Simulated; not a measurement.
Species: Ac63+. Configuration: [Ar] 3d8.

All-electron calculation, Dirac Kohn-Sham, exchange-only PBE, spin-unpolarised, spherical densities, point nucleus; open shells are shared between the two j in proportion to 2j + 1. Program: a radial shooting solver on a logarithmic mesh with Libxc functionals.

Energy parts (hartree):
| part | energy |
|---|---|
| total | -22071.0008 |
| kinetic | 27218.5360 |
| electron-nucleus | -52151.8255 |
| Hartree | 3151.4599 |
| exchange | -289.1712 |

Orbitals (lengths in bohr, moments of r in powers of bohr; r(90%) holds 90 % of the orbital's charge):
1s1/2: occ. 2; eigenvalue (hartree) -4083.891; <r^2> 0.0002866; r(90%) 0.0264; <r^4> 2.325e-07; small-component weight 1.18e-01
2s1/2: occ. 2; eigenvalue (hartree) -876.0937; <r^2> 0.004218; r(90%) 0.0934; <r^4> 0.00003156; small-component weight 2.78e-02
2p1/2: occ. 2; eigenvalue (hartree) -850.3508; <r^2> 0.002925; r(90%) 0.0811; <r^4> 0.00001820; small-component weight 2.79e-02
2p3/2: occ. 4; eigenvalue (hartree) -729.9074; <r^2> 0.004075; r(90%) 0.0939; <r^4> 0.00003247; small-component weight 2.39e-02
3s1/2: occ. 2; eigenvalue (hartree) -320.9359; <r^2> 0.02591; r(90%) 0.221; <r^4> 0.001004; small-component weight 1.01e-02
3p1/2: occ. 2; eigenvalue (hartree) -309.9615; <r^2> 0.02320; r(90%) 0.212; <r^4> 0.0008433; small-component weight 9.98e-03
3p3/2: occ. 4; eigenvalue (hartree) -280.4799; <r^2> 0.02850; r(90%) 0.234; <r^4> 0.001246; small-component weight 8.90e-03
3d3/2: occ. 3.2; eigenvalue (hartree) -264.0908; <r^2> 0.02110; r(90%) 0.208; <r^4> 0.0007583; small-component weight 8.71e-03
3d5/2: occ. 4.8; eigenvalue (hartree) -257.8238; <r^2> 0.02249; r(90%) 0.213; <r^4> 0.0008486; small-component weight 8.44e-03

The highest occupied level is 3d5/2 at -7015.7 eV. For comparison, the ionisation energy in NIST's Atomic Spectra Database is 7088 eV (theoretical). In exact Kohn-Sham theory the highest level is minus the ionisation energy, but local and semilocal functionals leave it too shallow, through self-interaction and a potential that decays too fast; potentials with the right tail come closer.

Beside tabulated values, note that spin-unpolarised runs miss the spin-polarisation part of the exchange energy of open shells.

The calculation behind this took 0.06 s (wall time) on one thread (processor not recorded).
